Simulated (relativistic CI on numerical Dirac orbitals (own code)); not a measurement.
# Calculated levels, Th LXX

Calculated at this level of theory: Dirac-Coulomb-Breit CI, orbitals from a KLI potential per configuration, QED by a radiative potential, unscaled Slater integrals (own radial code, finite nucleus).

Configurations in the expansion (outside the closed core [Ne]): 3s2 3p6 3d3, 3s2 3p5 3d4, 3s 3p6 3d4, 3s2 3p6 3d2 4s, 3s2 3p6 3d2 4p, 3s2 3p6 3d2 4d, 3s2 3p5 3d3 4s, 3s2 3p6 3d2 4f, 3s2 3p5 3d3 4p, 3s 3p6 3d3 4s, 3s2 3p6 3d 4s 4p, 3p6 3d5, 3p5 3d6, 3p5 3d5 4s, 3s2 3p6 3d 4s2, 3s2 3p6 4s2 4p, 3s2 3p6 4s2 4d, 3p6 3d4 4s, 3p5 3d4 4s2. Double excitations out of closed p, d and f shells are left out; levels of such configurations are missing from the list, as are those of other unlisted configurations, and high levels can miss mixing partners. These lack a partner that the ground configuration has and come out too high: 3s2 3p5 3d3 4p.

The lowest level is 3s2 3p6 3d3 2D_3/2, with 43 % of that term; Hund's rules for 3s2 3p6 3d3 give 4F with J = 3/2, of which the calculation keeps J, while another term leads.

| No. | Configuration | Term | J | E (eV) | % | Landé g | Lifetime (s) |
| --- | --- | --- | --- | --- | --- | --- | --- |
| 1 | 3s2 3p6 3d3 | 2D | 3/2 | 0.000 | 43 | 0.746 |  |
| 2 | 3s2 3p6 3d3 | 4F | 5/2 | 174.091 | 78 | 1.051 | 1.70e-08 |
| 3 | 3s2 3p6 3d3 | 4P | 3/2 | 182.023 | 38 | 1.141 | 2.17e-08 |
| 4 | 3s2 3p6 3d3 | 2H | 9/2 | 185.553 | 50 | 1.013 |  |
| 5 | 3s2 3p6 3d3 | 2G | 7/2 | 187.125 | 51 | 1.019 | 3.40e-05 |
| 6 | 3s2 3p6 3d3 | 4P | 1/2 | 189.216 | 55 | 1.760 | 5.90e-08 |
| 7 | 3s2 3p6 3d3 | 2D | 5/2 | 222.123 | 52 | 1.191 | 2.69e-07 |
| 8 | 3s2 3p6 3d3 | 4F | 7/2 | 359.018 | 72 | 1.127 | 1.02e-08 |
| 9 | 3s2 3p6 3d3 | 4F | 9/2 | 365.035 | 48 | 1.118 | 1.71e-08 |
| 10 | 3s2 3p6 3d3 | 4P | 3/2 | 373.105 | 40 | 1.082 | 9.29e-09 |
| 11 | 3s2 3p5 3d4 | 4D° | 3/2 | 374.312 | 20 | 1.367 | 4.15e-11 |
| 12 | 3s2 3p6 3d3 | 2H | 11/2 | 376.464 | 100 | 1.072 | 4.60e-08 |
| 13 | 3s2 3p6 3d3 | 2P | 1/2 | 376.977 | 55 | 1.542 | 1.38e-08 |
| 14 | 3s2 3p6 3d3 | 4P | 5/2 | 377.571 | 45 | 1.318 | 1.63e-08 |
| 15 | 3s2 3p6 3d3 | 2F | 7/2 | 389.686 | 74 | 1.067 | 3.58e-08 |
| 16 | 3s2 3p6 3d3 | 2F | 5/2 | 391.167 | 48 | 1.068 | 2.65e-08 |
| 17 | 3s2 3p6 3d3 | 2D | 3/2 | 419.501 | 85 | 0.841 | 2.15e-08 |
| 18 | 3s2 3p5 3d4 | 4D° | 5/2 | 540.003 | 29 | 1.444 | 3.66e-11 |
| 19 | 3s2 3p5 3d4 | 4P° | 1/2 | 550.190 | 27 | 1.700 | 1.81e-11 |
| 20 | 3s2 3p6 3d3 | 2G | 9/2 | 550.928 | 47 | 1.166 | 9.09e-09 |
| 21 | 3s2 3p5 3d4 | 2D° | 3/2 | 551.337 | 25 | 1.305 | 5.42e-11 |
| 22 | 3s2 3p5 3d4 | 4F° | 9/2 | 552.969 | 27 | 1.165 | 4.65e-11 |
| 23 | 3s2 3p5 3d4 | 2F° | 7/2 | 553.768 | 26 | 1.184 | 3.72e-11 |
| 24 | 3s2 3p5 3d4 | 2H° | 11/2 | 557.000 | 30 | 1.124 | 7.53e-11 |
| 25 | 3s2 3p5 3d4 | 2F° | 7/2 | 561.911 | 20 | 1.112 | 3.01e-11 |
| 26 | 3s2 3p5 3d4 | 2D° | 5/2 | 569.481 | 23 | 1.049 | 2.48e-11 |
| 27 | 3s2 3p6 3d3 | 2P | 3/2 | 569.971 | 46 | 1.160 | 8.80e-09 |
| 28 | 3s2 3p5 3d4 | 4D° | 3/2 | 575.457 | 21 | 1.351 | 2.60e-11 |
| 29 | 3s2 3p5 3d4 | 4D° | 5/2 | 579.156 | 24 | 1.233 | 5.31e-11 |
| 30 | 3s2 3p5 3d4 | 2G° | 9/2 | 579.651 | 32 | 1.105 | 8.89e-11 |
| 31 | 3s2 3p6 3d3 | 2D | 5/2 | 583.280 | 57 | 1.166 | 7.97e-09 |
| 32 | 3s2 3p5 3d4 | 2F° | 7/2 | 585.112 | 24 | 1.122 | 5.50e-11 |
| 33 | 3s2 3p5 3d4 | 4D° | 1/2 | 607.401 | 41 | 0.549 | 3.70e-13 |
| 34 | 3s2 3p5 3d4 | 2F° | 5/2 | 613.569 | 40 | 0.858 | 3.14e-13 |
| 35 | 3s2 3p5 3d4 | 2D° | 3/2 | 622.807 | 40 | 0.820 | 2.75e-13 |
| 36 | 3s2 3p5 3d4 | 6D° | 7/2 | 719.156 | 30 | 1.368 | 1.89e-11 |
| 37 | 3s2 3p5 3d4 | 6D° | 9/2 | 719.975 | 28 | 1.238 | 4.84e-11 |
| 38 | 3s2 3p5 3d4 | 4G° | 11/2 | 727.155 | 32 | 1.186 | 4.81e-11 |
| 39 | 3s2 3p5 3d4 | 4P° | 1/2 | 727.324 | 31 | 1.549 | 4.38e-11 |
| 40 | 3s2 3p5 3d4 | 4F° | 3/2 | 727.889 | 23 | 1.353 | 1.29e-11 |
| 41 | 3s2 3p5 3d4 | 6P° | 5/2 | 731.356 | 23 | 1.342 | 3.60e-11 |
| 42 | 3s2 3p5 3d4 | 4I° | 13/2 | 732.186 | 46 | 1.137 | 5.04e-11 |
| 43 | 3s2 3p5 3d4 | 2K° | 15/2 | 735.099 | 55 | 1.107 | 2.05e-04 |
| 44 | 3s2 3p5 3d4 | 4F° | 7/2 | 736.098 | 22 | 1.064 | 1.17e-11 |
| 45 | 3s2 3p5 3d4 | 4G° | 11/2 | 736.339 | 31 | 1.131 | 8.61e-11 |

Energies count from the lowest computed level; ° marks odd parity; lifetimes are radiative, by E1, M1, E2, M2, E3 decay to levels of this space only; some are left blank where a channel outside the calculation adds to the decay or the decay crosses a small, uncertain gap.

The mean weight of the leading LS term, summed over parents, in these 45 levels is 41 %, and that of the leading jj configuration (from the same eigenvectors) 99 %, so jj coupling describes them better and the LS labels are nominal.

At this charge energies of transitions that change n are usually good to better than 1 %, and those within a shell (Δn = 0) to a few per cent.

LS names give the leading component of a level, which can be under half, so a name can repeat, a term be missing and a line seem to break the LS rules.

Run time: the run behind this took 2 s on one thread of AMD EPYC 7R43 (Zen 3). The host was shared with other jobs.
